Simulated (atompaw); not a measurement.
# Pseudopotential generation for francium: PAW (atompaw), PBE, scalar-relativistic.

francium, PAW, made with atompaw 4.2.0.5 (PBE, scalar-relativistic). Core [Xe] 4f14 5d10, reference 6s2 6p6 6d0 7s0 7p1. Waves: 6s (bound); 7s (bound, empty); 6p (bound); 7p (bound); 6d (bound, empty); 6d channel at 2.55 Ry. Local part: bessel scheme, radius 2.05 bohr. Core correction: smooth core density matched at 2.10 bohr. Augmentation charge: sinc compensation charge, radius 2.30 bohr; PAW radius 3.00 bohr; waves and projectors: bloechl.

- Cutoffs needed: 10 Ry and 12 Ry (the cutoffs (Ry, on a coarse ladder) from which the occupation-weighted sum of valence levels, in a spherical-Bessel basis at the reference potential, stays within 10 and 1 mRy of its value at 400 Ry)
- Ghost test: no extra level below or beside the all-electron valence levels (s, p, d, f tested) (spherical-Bessel basis up to 400 Ry, 20 bohr box)
- Lowest eigenvalue of the overlap operator: 0.39 (s channel)
- Overlap eigenvalues printed by atompaw (projector basis): 0.127, 0.276, 0.795, 3.09, 14.2, 14.9
- Share of each valence orbital outside the PAW sphere: 6s 3 %, 7s 93 %, 6p 16 %, 7p 98 %, 6d 86 %

The atompaw run behind this took 81 s (wall time) on one thread (processor not recorded).
